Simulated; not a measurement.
These are the eigenvalues of the occupied orbitals of an atom or ion with whole-number occupations (eV). Method: non-relativistic Kohn-Sham, TPSS, spin-polarised, spherical densities, point nucleus; meta-GGA in the generalised Kohn-Sham scheme; computed with a radial shooting solver on a logarithmic mesh with Libxc functionals.

| orbital | eigenvalue |
|---|---|
| 1s up | -96152.02 |
| 1s down | -96086.03 |
| 2s up | -22768.28 |
| 2s down | -22664.57 |
| 2p up | -22465.90 |

Which element is it, and in what charge state? The configuration may be excited. Open shells, if any, are filled with parallel spins first.

Answer. Z = 86, radon, charge +79: Rn79+ in [He] 2s2 2p3. The list shows which subshells hold electrons but not how many an open one holds; the 1s level, -3533.5 hartree, gives Z - s = 84.1 by -(Z - s)^2/2, which with screening narrows Z to a few neighbours, and the depths of the outer levels then fix element, charge and occupations together.

The calculation behind this needed 0.07 s (wall time) on one thread (processor not recorded).
